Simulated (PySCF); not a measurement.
## Tb(CH3)3 relaxed at several levels

Computed with PySCF 2.14.0, def2-SVP on the ligands, density fitting, scalar-relativistic core potentials, no spin-orbit coupling, vacuum. Each row is relaxed at its own level from the same template. Distances are means of the shortest metal–ligand contacts, charges and spins Mulliken's; removal energies are rigid, with the ligand's formal charge and no counterpoise, so too large; for an anion taken off a cation in vacuum most of it is the attraction of opposite charges, and multiply charged cations can part far more cheaply with an electron moved from ligand to metal. lcecp potentials hold a fixed number of 4f electrons in the core, out of states, spins and gaps.

```json
{"level": "PBE", "basis on the metal": "lcecp-1-SVP with ECP54", "point group": "C3", "M–CH3 (Å)": "2.373", "charge on M (e)": "0.87", "dipole (D)": "4.25", "removal of one CH3 (eV)": "9.43", "strongest infrared band, degenerate modes summed (cm⁻¹)": "–", "unstable modes (below −25 cm⁻¹)": "3"}
```

Task: What does the calculation give for PBE0, lcecp-1-SVP with ECP54?

Result: point group: C3, M–CH3 (Å): 2.374, charge on M (e): 1.10, dipole (D): 4.37, removal of one CH3 (eV): 9.44, strongest infrared band, degenerate modes summed (cm⁻¹): 404, unstable modes (below −25 cm⁻¹): 0.
```xyz
13

Tb    0.0000    0.0000   -0.8203
C     2.2132    0.0002    0.0391
H     2.9974    0.3107   -0.6797
H     2.2906    0.6995    0.8945
H     2.5122   -0.9956    0.4195
C    -1.1068    1.9166    0.0391
H    -1.7678    2.4404   -0.6797
H    -1.7511    1.6340    0.8945
H    -0.3939    2.6734    0.4195
C    -1.1064   -1.9168    0.0391
H    -1.2296   -2.7512   -0.6797
H    -0.5396   -2.3335    0.8945
H    -2.1183   -1.6778    0.4195
```

Members with unstable modes aren't minima as they stand: saddle points kept by symmetry or, where the modes are soft, flat surfaces and noise. Moved off a saddle point of the template and relaxed again: PBE, PBE0. One start shape was tried for each, so a minimum needn't be the lowest isomer.

Cost: 8 timed runs behind this (inputs of 13 atoms) needed 1.3 s to 2.6 min of wall time each (median 53 s), on 2 threads of Arm Neoverse V2 or Intel Xeon 6975P-C (Granite Rapids). The hosts were shared with other jobs.
